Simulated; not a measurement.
Species: F$_{3}$ (charge -1, singlet). It need not be the lowest isomer of its formula. SMILES: [F-].[F].[F]
Structure (B3LYP-D3(BJ)/def2-TZVP minimum search):
```
F
F 1 1.7282
F 1 1.7282 2 180.00
```
Charge -1, spin multiplicity 1.

Parts of the frozen-core correlation energy in STO-3G (hartree). Frozen orbitals: 3; correlated occupied orbitals by spin: 11 and 11; virtual: 1 and 1. No spin-orbit coupling. No relativistic terms. The restricted reference is unstable. The program attaches cautions to this run: other roots.

| term | value |
|---|---|
| reference (HF) | -293.61861 |
| MP2 opposite-spin | ? |
| MP2 same-spin | ? |
| CCSD correlation | -0.12969 |
| (T) | ? |
| FCI minus CCSD(T) | 0.00000 |
| T1 diagnostic | 0.021 |
| largest doubles amplitude | 0.359 |

### Question
What belongs in the gaps?

### Answer

- MP2 opposite-spin, value: -0.10925
- MP2 same-spin, value: 0.00000
- (T), value: 0.00000
